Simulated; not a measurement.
Nd V, 56 electrons, occupied as [Kr] 4d10 4f2.5 5s2 5p5.5 (fractional occupations, a model configuration).

Calculated with a radial shooting solver on a logarithmic mesh with Libxc functionals: scalar-relativistic Kohn-Sham, HCTH/407, spin-unpolarised, spherical densities, finite nucleus; Fermi nuclear charge, rms radius 4.9123 fm.

Energy parts (hartree):
part                       energy
total                  -9626.0393
kinetic                10243.1282
electron-nucleus      -23277.5528
Hartree                 3634.8749
exchange-correlation    -226.4896

Orbitals (lengths in bohr, moments of r in powers of bohr; r(90%) holds 90 % of the orbital's charge):
orbital  occ.  eigenvalue (hartree)  r(90%)
1s          2             -1596.194  0.0427
2s          2             -260.0103   0.156
2p          6             -232.7626   0.145
3s          2             -57.93131   0.391
3p          6             -49.32908   0.396
3d         10             -37.38549   0.377
4s          2             -12.98310   0.868
4p          6             -10.15020   0.929
4d         10              -6.11313    1.05
4f        2.5              -1.78221    1.52
5s          2              -3.03353    2.00
5p        5.5              -2.28668    2.27

The highest occupied level is 4f at -48.496 eV. Summed over all electrons, <r^2> = 33.14 bohr^2, which gives a Langevin (diamagnetic) susceptibility term of -26.2 x 10^-6 cm^3/mol. The electron density at the nucleus is 4.718e+05 e/bohr^3 (large components only). The density falls to 0.001 e/bohr^3 at r = 3.22 bohr.

Cost: the calculation behind this took 0.16 s of wall time on one thread (processor not recorded).
